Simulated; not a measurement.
`C[NH][AlH][SiH3]` and `CNB[SiH3]` differ in one element.

PBE0-D4/def2-TZVP geometries, multiplicity 1. Each molecule was computed in one conformer, which needn't be the lowest.

```tsv
property	`C[NH][AlH][SiH3]`
ideal-gas entropy at 298 K and 1 bar (rigid rotor, harmonic PBE0-D4/def2-TZVP) / J/(mol·K)	364
HOMO energy (PBE/def2-TZVPP) / eV	-5.73
HOMO–LUMO gap (B3LYP/def2-TZVPP) / eV	5.46
HOMO–LUMO gap (PBE0/def2-TZVPP) / eV	5.83
LUMO energy (PBE0/def2-TZVPP) / eV	-1.14
HOMO energy (PBE0/def2-TZVPP) / eV	-6.98
```

Problem. What does the change do to each property? (An estimate is asked.)

Solution. Computed: 
```tsv
property	`CNB[SiH3]`	shift
ideal-gas entropy at 298 K and 1 bar (rigid rotor, harmonic PBE0-D4/def2-TZVP) / J/(mol·K)	329	-35
HOMO energy (PBE/def2-TZVPP) / eV	-6.59	-0.86
HOMO–LUMO gap (B3LYP/def2-TZVPP) / eV	6.96	1.50
HOMO–LUMO gap (PBE0/def2-TZVPP) / eV	7.33	1.50
LUMO energy (PBE0/def2-TZVPP) / eV	-0.48	0.66
HOMO energy (PBE0/def2-TZVPP) / eV	-7.82	-0.84
```

With PBE0 the HOMO falls by 0.84 eV and the LUMO rises by 0.66 eV, so the gap widens by about 1.50 eV. PBE moves the HOMO by -0.86 eV and ωB97M-V by -0.67 eV. Modes under 60 cm⁻¹, often nearly free rotors, make the harmonic entropy too high.

Positive LUMOs are unbound, so they and the gaps depend on the basis.

B3LYP here is the variant with VWN-RPA as its local correlation; programs differ in this.

Wall-clock times of runs on species here (12 atoms): PBE0-D4/def2-TZVPP single point (2 runs), 3.6 to 4.3 s each; B97M-V/def2-TZVPP single point (2 runs), 7 to 15 s each; PBE0-D4/def2-TZVP relaxation (2 runs), 38 to 68 s each; PBE0-D4/def2-TZVP vibrational analysis (2 runs), 2.3 to 3.5 min each. They ran on 2 to 4 threads of Arm Neoverse V1 or Intel Xeon Platinum 8375C. The hosts were shared with other jobs. The program was a development build.
